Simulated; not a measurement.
Program: an electronic-structure code.

Input file:

```yaml
crystal:
  lattice:
    - [10.04, 0.0, 0.0]
    - [0.0, 10.04, 0.0]
    - [0.0, 0.0, 10.04]
  atoms:
    - { symbol: Ba, position: [0.03016818, -0.00367991, 1.168e-05] }
    - { symbol: Ba, position: [0.46947844, -0.0036708, 1.168e-05] }
    - { symbol: Ba, position: [-0.01130118, 0.48534262, 1.27e-05] }
    - { symbol: Ba, position: [0.00449166, -0.00364863, 0.50001218] }
    - { symbol: Ba, position: [0.24982751, 0.26469565, 0.26116193] }
    - { symbol: Ba, position: [0.51097128, 0.48533514, 1.26e-05] }
    - { symbol: Ba, position: [0.49518109, -0.00364057, 0.50001221] }
    - { symbol: Ba, position: [0.74983822, 0.24180842, 0.25723148] }
    - { symbol: Ba, position: [-0.00737612, 0.50824577, 0.5000119] }
    - { symbol: Ba, position: [0.24984391, 0.75373038, 0.21966326] }
    - { symbol: Ba, position: [0.24982745, 0.26469597, 0.73886233] }
    - { symbol: Ba, position: [0.50704452, 0.50823847, 0.50001197] }
    - { symbol: Ba, position: [0.74983152, 0.75368209, 0.24535517] }
    - { symbol: Ba, position: [0.74983827, 0.24180875, 0.74279287] }
    - { symbol: Ba, position: [0.24984393, 0.75373019, 0.78036255] }
    - { symbol: Ba, position: [0.74983154, 0.75368159, 0.75466893] }
    - { symbol: O, position: [0.24984357, 0.87503409, 1.136e-05] }
basis:
  ecutwfc: 420.0
kpoints:
  mp_grid: { grid: [2, 2, 2] }
hamiltonian:
  xc: pbe
  dispersion: d3bj
scf:
  occupations: { method: gaussian, width: 0.1 }
  lower_state_search: "off"
  max_iter: 55
neb:
  images: 5
  f_tol: 0.05
  initial_path: idpp
  max_iterations: 8
  final_atoms:
    - { symbol: Ba, position: [0.03113814, 0.00010621, 0.00273554] }
    - { symbol: Ba, position: [0.4694018, 0.00010722, 0.00273962] }
    - { symbol: Ba, position: [0.00460953, 0.50014728, 0.00265802] }
    - { symbol: Ba, position: [-0.01010608, 0.00010682, 0.51427537] }
    - { symbol: Ba, position: [0.25015684, 0.21915136, 0.2468875] }
    - { symbol: Ba, position: [0.49579287, 0.50014674, 0.00274006] }
    - { symbol: Ba, position: [0.51048331, 0.00010725, 0.5141507] }
    - { symbol: Ba, position: [0.75027541, 0.24565322, 0.24719868] }
    - { symbol: Ba, position: [-0.0067337, 0.50008207, 0.49301665] }
    - { symbol: Ba, position: [0.25015492, 0.78106432, 0.24694251] }
    - { symbol: Ba, position: [0.25022963, 0.26045418, 0.73576775] }
    - { symbol: Ba, position: [0.50715492, 0.50008104, 0.49293116] }
    - { symbol: Ba, position: [0.75027631, 0.75455462, 0.24723843] }
    - { symbol: Ba, position: [0.75018944, 0.25719265, 0.75677065] }
    - { symbol: Ba, position: [0.25022859, 0.73972467, 0.73570927] }
    - { symbol: Ba, position: [0.75019074, 0.74301179, 0.7567158] }
    - { symbol: O, position: [0.25035807, 1.0001396, 0.12457966] }
  order_check: true
  spring: -5.0
```

Run as:

```bash
$ dft run input.yaml --threads 4 --pin off --max-ram 10240MiB --backend cpu --events-out ev --progress --plain --runs-dir out
```

**Question.** What does the program answer?

**Answer.** The input was rejected before any iteration.

```
Error: invalid value for `neb.spring`: must be finite and > 0; got -5 eV/Å²
```

Cost: the PBE-D3(BJ) path search behind this (17 atoms in its input) lasted 0.04 s of wall time on 4 threads of Intel Xeon Platinum 8488C (Sapphire Rapids). The host was shared, and the program was a development build.
